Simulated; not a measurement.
Reactions of C₂H₃F₃S (`CSC(F)(F)F`).

Computed with an electronic-structure code on PBE0-D4/def2-TZVP structures; ΔE is electronic, products minus reactants. CCSD(T)/CBS is the MP2 limit (def2-TZVPP, def2-QZVPP) plus CCSD(T) − MP2 in def2-TZVPP, frozen cores. This one scheme is used for every species. Double bonds are as drawn, so ΔE can hold a change between cis and trans. Functionals use def2-TZVPP. Each species was taken in one conformer, which may not be the lowest.

```
                                              reaction  r2SCAN-D4 (kcal/mol)
 `CSC(F)(F)F` + `C/N=C/S` → `C/N=C(\C)S` + `FC(F)(F)S`                  -2.9
    `CSC(F)(F)F` + `OC(F)F` → `FC(F)OC(F)(F)F` + CH₃SH                   3.3
   `CSC(F)(F)F` + `CB(N)Cl` → `CNB(C)Cl` + `FC(F)(F)S`                   8.9
`CSC(F)(F)F` + `C[SiH2]O` → `C[SiH2]OC(F)(F)F` + CH₃SH                  -6.5
```

**Question.** Give the CCSD(T)/CBS values in the same order. (Best estimate.)

**Answer.** The calculation gave: -2.9, 3.8, 8.4, -6.0 kcal/mol.

Largest T1 diagnostic: 0.013, for `C/N=C/S`.

Wall-clock times of runs on species here: PBE0-D4/def2-TZVP vibrational analysis (8 runs), 7.5 s to 2.7 min each. They ran on 2 to 4 threads of various AMD EPYC, Arm Neoverse and Intel Xeon processors (where recorded). Some shared hosts; development build.
